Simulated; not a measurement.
Species: Ds I. Configuration: [Rn] 5f14 6d8 7s1 6f1 (a chosen configuration; the ground configuration is not known).

Method: scalar-relativistic Kohn-Sham, PBE, spin-unpolarised, spherical densities, finite nucleus; Fermi nuclear charge, rms radius 6.05 fm (estimated from 0.836 A^(1/3) + 0.57 fm); computed with a radial shooting solver on a logarithmic mesh with Libxc functionals.

Energy parts (Ry):
| part | energy |
|---|---|
| total | -89347.9020 |
| kinetic | 116409.8104 |
| electron-nucleus | -236419.0252 |
| Hartree | 31979.1685 |
| exchange-correlation | -1317.8557 |

Orbitals (lengths in bohr, moments of r in powers of bohr; r(max) is where P^2 peaks):
orbital  occ.  eigenvalue (Ry)    r(max)      <r>    <1/r>
1s          2        -13444.88  0.005536  0.01016    178.5
2s          2        -2712.591   0.03555  0.04262    42.17
2p          6        -2065.070   0.03264  0.04255    30.60
3s          2        -723.2857    0.1026   0.1111    15.10
3p          6        -550.0375    0.1106   0.1202    11.96
3d         10        -440.5837   0.09151   0.1107    10.80
4s          2        -204.3916    0.2274   0.2371    6.607
4p          6        -148.2858    0.2531   0.2647    5.424
4d         10        -106.6137    0.2558   0.2733    4.858
4f         14        -67.32813    0.2160   0.2601    4.503
5s          2        -52.05042    0.4546   0.4699    3.119
5p          6        -33.50269    0.5186   0.5419    2.567
5d         10        -18.48708    0.5714   0.6136    2.186
5f         14         -4.72625    0.6394   0.7515    1.730
6s          2         -9.30693    0.9107   0.9743    1.397
6p          6         -4.49445     1.108    1.226    1.069
6d          8         -0.98502     1.477    1.833   0.7035
6f          1         -0.03185     16.58    17.27  0.06388
7s          1         -1.07501     2.158    2.484   0.5100
7p          0         -0.39774     3.134    3.757   0.3304
7d          0         -0.07885     8.809    10.45   0.1188

The highest occupied level is 6f at -0.433 eV. The configuration is held as typed, so some empty levels lie below it. The electron density at the nucleus is 3.363e+07 e/bohr^3 (large components only). Summed over all electrons, <r^2> = 393.7 bohr^2, which gives a Langevin (diamagnetic) susceptibility term of -312 x 10^-6 cm^3/mol. The density falls to 0.001 e/bohr^3 at r = 4.13 bohr.

Cost: the calculation behind this took 0.33 s on one thread (processor not recorded).
